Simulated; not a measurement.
A set of 12 reactions (ligand exchange), with CCSD(T)/CBS values in kJ/mol:

```csv
reaction,ΔE
`C[SiH](N)[GeH2][NH2]` + CH₃OH → `CO[SiH](C)N` + `[NH2][GeH3]`,-99.8
`C=CN([SiH2]Cl)[SiH2]Cl` + `BN` → `BN[SiH2]Cl` + `C=CN[SiH2]Cl`,8.0
`CBOCO` + `CCO` → `CBOCC` + `OCO`,-11.6
`NC[SiH2][GeH3]` + `C=N` → `C=N[SiH2][GeH3]` + CH₃NH₂,-44.1
`F[Si]F` + CH₃OH → `CO[Si]F` + H–F,26.6
`O[SiH](F)O[SiH2]F` + `[NH2][GeH3]` → `O[SiH](F)[NH][GeH3]` + `O[SiH2]F`,49.5
`[SiH3][AsH2]` + `O[SiH3]` → `[SiH3]O[AsH2]` + SiH₄,58.7
`O=C=NB(F)F` + `C[SeH]` → `C[Se]B(F)F` + `N=C=O`,35.6
`C=C(F)[SiH3]` + `C[N](C)[Y]([OH])[OH]` → `C[N](C)[Y]([OH])[O][SiH3]` + `C=CF`,-120.4
`O[SiH2]/C=C/Cl` + `[NH2][AlH2]` → `O[SiH2][NH][AlH2]` + `C=CCl`,-62.7
`BO[SiH2]B` + `BS` → `BSB` + `B[SiH2]O`,73.3
`O[SiH](F)O[SiH2]F` + `C[SiH2]O` → `C[SiH2]O[SiH2]F` + `O[SiH](O)F`,-5.9
```

Program: an electronic-structure code. Geometries: PBE0-D4/def2-TZVP. ΔE: electronic, gas phase. CCSD(T)/CBS is the MP2 limit (def2-TZVPP, def2-QZVPP) plus CCSD(T) − MP2 in def2-TZVPP, frozen cores. This one scheme is used for every species. DFT in def2-TZVPP. B3LYP here is the variant with VWN-RPA as its local correlation; programs differ in this. Elements past krypton have def2 core potentials. For As, Ge, Se, Y outer-core shells are correlated without core-valence functions, which leaves a few kJ/mol of doubt a bond. Scalar relativity is left out up to krypton. Each species was taken in one conformer, which may not be the lowest.

(1) Give the mean, mean absolute and largest difference (level minus CCSD(T)/CBS, kJ/mol) for: PBE0-D4, ωB97M-V, PBE, r2SCAN, PBE0, B3LYP, HF/def2-TZVPP, SCS-MP2/def2-TZVPP, CCSD/def2-TZVPP, CCSD(T)/def2-TZVPP, HF/def2-QZVPP, SCS-MP2/def2-QZVPP, MP2/CBS(def2), CCSD/CBS(def2). (Estimate.)

The largest T1 diagnostic in the set is 0.018, for `N=C=O` (customary mark 0.02).

CCSD(T)/CBS is a level of theory with its own doubt, and the functionals carry their triple-zeta basis error, so these figures describe this set and don't rank the functionals.

Answers

(1) The calculation gave: 
```
             level  mean  mean absolute  largest
           PBE0-D4   2.4            3.5     11.9
           ωB97M-V   0.6            2.7     -5.3
               PBE   2.8            5.7     16.5
            r2SCAN   0.3            2.1     -6.0
              PBE0   2.0            4.2      9.8
             B3LYP   0.0            5.8    -14.8
     HF/def2-TZVPP  -3.7           14.7     26.8
SCS-MP2/def2-TZVPP  -2.1            3.7    -12.4
   CCSD/def2-TZVPP  -0.4            3.1      7.0
CCSD(T)/def2-TZVPP  -0.2            1.5     -5.6
     HF/def2-QZVPP  -4.1           16.0    -29.3
SCS-MP2/def2-QZVPP  -2.1            3.6    -10.3
     MP2/CBS(def2)  -1.2            2.1     -4.3
    CCSD/CBS(def2)  -0.2            1.9      4.0
```

Wall times of runs on species here (2 to 17 atoms): PBE0-D4/def2-TZVPP single point (45 runs), 0.15 to 6 s each on 2 to 4 threads, plus one NVIDIA H100 GPU for 5 of the runs; wB97M-V/def2-TZVPP single point (45 runs), 0.55 to 22 s each on 2 to 4 threads, plus one NVIDIA H100 GPU for 5 of the runs; CCSD(T)/def2-TZVPP single point (45 runs), 0.25 s to 6.3 min each on 2 to 4 threads, plus one NVIDIA H100 GPU for 7 of the runs; PBE0-D4/def2-TZVP vibrational analysis (38 runs), 1.2 s to 5 min each on 2 to 4 threads, plus one NVIDIA H100 GPU for 3 of the runs. They ran on various AMD EPYC, Arm Neoverse and Intel Xeon processors (where recorded). Some hosts and some GPUs were shared with other jobs. The program was a development build.
